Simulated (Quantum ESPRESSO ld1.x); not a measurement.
Results of a calculation; reference values are marked as such.
Question: The aim is neutral radium in [Rn] 7s2. What will ld1.x (Quantum ESPRESSO 7.5) do with this input?

```
 &input
    zed=88.0,
    iswitch=1,
    rel=1,
    dft='PZ',
    config='[Rn] 7s2 7s2',
    verbosity='high',
    prefix='ld1',
    max_out_wfc=37,
    file_charge='ld1.rho',
 /
```

Answer: Refused. The program stops in el_config with "wavefunction 7S found too many times": a shell may stand twice only as spin up and down (lsd = 1) or as its two j (rel = 2, l > 0), within their capacities.

Output (excerpt):

```
     Program LD1 v.7.5 starts

 %%%%%%%%%%%%%%%%%%%%%%%%%%%%%%%%%%%%%%%%%%%%%%%%%%%%%%%%%%%%%%%%%%%%%%%%%%%%%%
     Error in routine el_config (17):
     wavefunction 7S found too many times
 %%%%%%%%%%%%%%%%%%%%%%%%%%%%%%%%%%%%%%%%%%%%%%%%%%%%%%%%%%%%%%%%%%%%%%%%%%%%%%

     stopping ...
```

Run on one thread of a shared host, so times are rough (Intel(R) Xeon(R) Processor @ 2.60GHz): 0.38 s of CPU time, 0.7 s wall.
